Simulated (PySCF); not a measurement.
Positional isomers: naphthalene chloro+silyl. All species are isolated molecules in the gas phase. Strings in code marks are SMILES.

These are PBE-D3(BJ)/def2-TZVP // PBE0-D4/def2-SVP (PySCF) values and carry that method's errors. All candidates: neutral, multiplicity 1. Delta-SCF ions had no search for a lower state. Excitations are Tamm–Dancoff values on a coarser integration grid. The basis has no diffuse functions, so Rydberg states are missing or too high.

- vertical ionisation energy (Delta-SCF) = 7.95 eV
- S1 excitation (TDA) = 3.92 eV
- dipole moment = 2.11 D

Say which member has these values.
(A) `[SiH3]c1cccc2cc(Cl)ccc12`
(B) `[SiH3]c1cccc2ccc(Cl)cc12`
(C) `[SiH3]c1ccc2c(Cl)cccc2c1`
(D) `[SiH3]c1ccc2ccc(Cl)cc2c1`

B, `[SiH3]c1cccc2ccc(Cl)cc12`. The others give `[SiH3]c1ccc2ccc(Cl)cc2c1`: 7.95 eV, 3.89 eV, 1.30 D; `[SiH3]c1ccc2c(Cl)cccc2c1`: 7.89 eV, 3.96 eV, 1.16 D; `[SiH3]c1cccc2cc(Cl)ccc12`: 7.96 eV, 3.91 eV, 1.25 D
